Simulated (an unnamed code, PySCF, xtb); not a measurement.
Stretching the Zn1–H2 bond in H2SeZn (SMILES [ZnH][SeH]) (multiplicity 1 held, fragments rigid). Energies count from the point at 1.536 Å.
Geometry at that point (charge 0, multiplicity 1):
```xyz
4

Zn    -0.70919    -0.50984    -0.82880
H     -1.61369    -1.16460    -1.88282
Se     0.65396     0.50525     0.74073
H      0.65501    -0.71868     1.56184
```

Restricted levels (R-, RO-) in cc, def2 and unpolarised 6-31G sets keep to the state of the molecule at rest. Unrestricted levels (U-) break spin symmetry where that is lower. Curves can end on different states.

Correlated levels freeze the cores. Filled d and f shells under p-block atoms count as core. Rows in 3-21G carry no dispersion term and start afresh at each structure; the Pople sets are all-electron and without relativity.

Codes used: unnamed code; PySCF for 3-21G rows; xtb for the GFN methods.  The GFN methods have no spin term and hold the electronic entropy of 300 K.

| level | energy at R = 4.914 Å (kcal/mol) |
|---|---|
| GFN2-xTB | 83.49 |
| R-HF/3-21G | 144.61 |
| R-HF/def2-TZVPP | 138.57 |
| U-PBE/def2-TZVPP | 75.83 |
| R-r2SCAN/def2-TZVPP | (withheld) |
| U-B3LYP/def2-TZVPP | 77.34 |
| U-MP2/def2-TZVPP | 76.46 |
| R-CCSD/def2-TZVPP | 88.36 |
| U-CCSD/def2-TZVPP | 77.83 |

At this distance R-CCSD, built on a closed-shell reference, ends too high (88.36 kcal/mol against 77.83 for U-CCSD): this is a failure of the method, not the true energy of the bond.

Question: Some entries are withheld; supply them.

Answer: 
- R-r2SCAN/def2-TZVPP, energy at R = 4.914 Å (kcal/mol): 109.18

Doubts at one or more of the structures used: a restricted determinant that unrestricted orbitals would lower (R-HF/3-21G, R-HF/def2-TZVPP, R-r2SCAN/def2-TZVPP, R-CCSD/def2-TZVPP); a spin-contaminated determinant (U-PBE/def2-TZVPP, U-B3LYP/def2-TZVPP, U-MP2/def2-TZVPP, U-CCSD/def2-TZVPP); other coupled-cluster roots lie near (R-CCSD/def2-TZVPP); T1 above 0.05 (R-CCSD/def2-TZVPP).
